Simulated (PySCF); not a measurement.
Precursor series Ta OH-CH3. Gas-phase values, no solvent. One relaxed conformer stands for each flexible species; it need not be the lowest.

The charge on the central atom (Mulliken) from two functionals at the same geometries (TPSS-D3(BJ)/def2-SVP), both in PySCF: PBE-D3(BJ)/def2-TZVP and B3LYP-D3(BJ)/def2-TZVP. B3LYP has the VWN-RPA correlation part, as in Gaussian. 

| species | PBE-D3(BJ)/def2-TZVP (e) | B3LYP-D3(BJ)/def2-TZVP (e) |
|---|---|---|
| 0 of 5 OH replaced by CH3 ([Ta(OH)5]) | 1.32 | 1.58 |
| 2 of 5 OH replaced by CH3 ([Ta(OH)3(CH3)2]) | 1.17 | 1.42 |
| 3 of 5 OH replaced by CH3 ([Ta(OH)2(CH3)3]) | 1.14 | 1.35 |
| 4 of 5 OH replaced by CH3 ([Ta(OH)(CH3)4]) | 1.06 | 1.25 |

Over these rows, drawn at random from the members with no instability flagged (it was tested for open shells, ions and some series alone), PBE minus B3LYP-D3(BJ): mean -0.23 e, from -0.25 e to -0.19 e.
